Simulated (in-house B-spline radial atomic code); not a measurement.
How numerical settings move a run on the seaborgium ion Sg⁺, [Rn] 5f14 6d3 7s2. Computed with a B-spline radial code for spherical atoms: Dirac-Kohn-Sham LDA VWN5, spherical fractional occupations, Fermi nucleus of rms radius 5.96664 fm.

Command:
```bash
python run_scf.py task.json out
```
Settings of the sound reference run:
```
Z                106
electrons        105
configuration    [Rn] 5f14 6d3 7s2
hamiltonian      dirac
method           lda,vwn
spin_polarised   False
nucleus          fermi
rms_radius       5.966643
mass_number      269
atomic_mass      269.1285
speed_of_light   137.036
knot_spacing     0.22
spline_order     8
gauss_points     12
box_radius       35.29
max_iterations   70
damping          0.5
damped_steps     3
diis_vectors     10
tolerance        1e-08
start            Thomas-Fermi
```

Cost of the run: 2.7 s on 1 thread of Arm Neoverse N1, with other jobs on the host.

It converges in 10 iterations to -40725.811769 hartree, with 6d5/2 at -11.5114 eV. The other runs change the listed settings, some to values that make no sense; their results aren't properties of the atom or ion. Radii are in bohr (the nuclear one in fm), a minus after a letter asks for a j subshell, and «unchanged» means within 1e-8 hartree. The run stops when the residual is below 10 × tolerance × max(1, Z/10), or a noise floor if that is larger, and the energy moves by less than 1e-8 × √|E| hartree; so very loose and very tight tolerances often act alike.

```tsv
changed settings	outcome
knot_spacing = 0.15	converged in 10 iterations, energy -3.55e-07 hartree from the reference, 6d5/2 level +4.5e-07 eV
electrons = 108, configuration = [Rn] 5f14 6d3 7s2 8s3, max_iterations = 50	stopped with error: shell 8s holds at most 2 electrons
electrons = 106, configuration = [Rn] 5f14 6d3 7s2 8p-1, max_iterations = 75	converged in 10 iterations to -40725.8829 hartree, a different physical problem (warning: 8p1/2 reaches the box edge)
damping = 0.95	converged in 11 iterations, energy unchanged, 6d5/2 level +8.9e-06 eV
knot_spacing = 2	converged in 9 iterations, energy +1.16e+04 hartree from the reference, 6d5/2 level -3.6e+01 eV (the program warns: 6d5/2 reaches the box edge; 1s1/2 reaches the box edge)
first_knot = 9.43e-06, max_iterations = 75, damped_steps = 8	converged in 13 iterations, energy +7.70e-06 hartree from the reference, 6d5/2 level +3.0e-06 eV
knot_spacing = 1.4	converged in 8 iterations, energy +1.94e+03 hartree from the reference, 6d5/2 level -2.8e+01 eV (the program warns: 6d5/2 reaches the box edge; 3s1/2 reaches the box edge)
knot_spacing = 0.75	converged in 10 iterations, energy +1.86e+02 hartree from the reference, 6d5/2 level -3.2e+00 eV (the program warns: 4s1/2 reaches the box edge; 4p1/2 reaches the box edge)
knot_spacing = 0.4	converged in 10 iterations, energy +6.61e-02 hartree from the reference, 6d5/2 level -1.7e-03 eV
damped_steps = 0	converged in 9 iterations, energy unchanged, 6d5/2 level +2.4e-05 eV
knot_spacing = 0.1	converged in 10 iterations, energy +1.03e-06 hartree from the reference
method = revtpss,revtpss	stopped with error: meta-GGAs are not served with the Dirac Hamiltonian
damped_steps = 1	converged in 9 iterations, energy unchanged, 6d5/2 level +3.0e-06 eV
damped_steps = 30	converged in 18 iterations, energy unchanged, 6d5/2 level +2.0e-05 eV
damping = 0.2	converged in 11 iterations, energy unchanged, 6d5/2 level +2.0e-05 eV
knot_spacing = 1	converged in 9 iterations, energy +1.67e+03 hartree from the reference, 6d5/2 level -2.0e+01 eV (the program warns: 6d5/2 reaches the box edge; 3s1/2 reaches the box edge)
```

Problem. What happens with damping = 0?

Solution. Converged in 11 iterations, energy unchanged, 6d5/2 level +1.9e-05 eV.

Problem. What happens with spline_order = 5, max_iterations = 12, tolerance = 1e-10, start = bare nucleus?

Solution. Not converged after 12 iterations, last residual 1.4e-05, last energy +1.62e-03 hartree from the reference.

Problem. What happens with damping = 0.8?

Solution. Converged in 10 iterations, energy unchanged, 6d5/2 level -4.4e-05 eV.

Problem. What happens with damped_steps = 8?

Solution. Converged in 13 iterations, energy unchanged, 6d5/2 level +3.2e-06 eV.
